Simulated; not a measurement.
Ligand exchange: NaCl + CHBr2I → NaI + CHBr2Cl

Gas-phase species: NaCl, singlet; CHBr2I (dibromoiodomethane) `BrC(Br)I`, singlet; NaI, singlet; CHBr2Cl (chlorodibromomethane) `ClC(Br)Br`, singlet. The partners trade Cl for I: Na–Cl and C–I bonds give way to Na–I and C–Cl.

Shapes, held fixed at every level: PBE0-D4/def2-TZVP. Programs: an electronic-structure code. The zero-point and thermal change to 298 K, harmonic and unscaled (PBE0-D4/def2-TZVP), is +1.5 kJ/mol.

```csv
level,kind,ΔH(298 K) (kJ/mol),less CCSD(T)/def2-TZVPP
SPW92/def2-TZVPP,LDA,-24.9,-10.1
PBE-D4/def2-TZVPP,GGA,-17.3,-2.5
BHLYP-D4/def2-TZVPP,global hybrid,-20.1,-5.3
wB97X-V/def2-TZVPP,range-separated hybrid,-21.2,-6.4
B2PLYP/def2-TZVPP,double hybrid,-17.2,-2.4
MP2/def2-TZVPP,perturbation theory,-11.8,+3.0
CCSD/def2-TZVPP,coupled cluster or CI,-17.1,-2.3
CCSD(T)/def2-TZVPP,coupled cluster or CI,-14.8,0.0
```

The highest level, CCSD(T)/def2-TZVPP, gives ΔH(298 K) = -14.8 kJ/mol; the levels span -24.9 to -11.8. The column of differences is taken from that level and isn't an error. No measured value is set beside it here. For atoms past krypton def2 sets carry core potentials with scalar relativity. Relativity is left out for Br. Outer-core shells of Br, I, Na are correlated, in sets that cover them unevenly. Sets without diffuse functions underbind ionic bonds of s-block metals.

Time and hardware: 28 timed runs behind this (inputs of 2 to 5 atoms) needed 0.25 to 51 s of wall time each (median 2 s), on 2 to 4 threads of various AMD EPYC and Arm Neoverse processors (where recorded). Some hosts were shared with other jobs. The program was a development build.
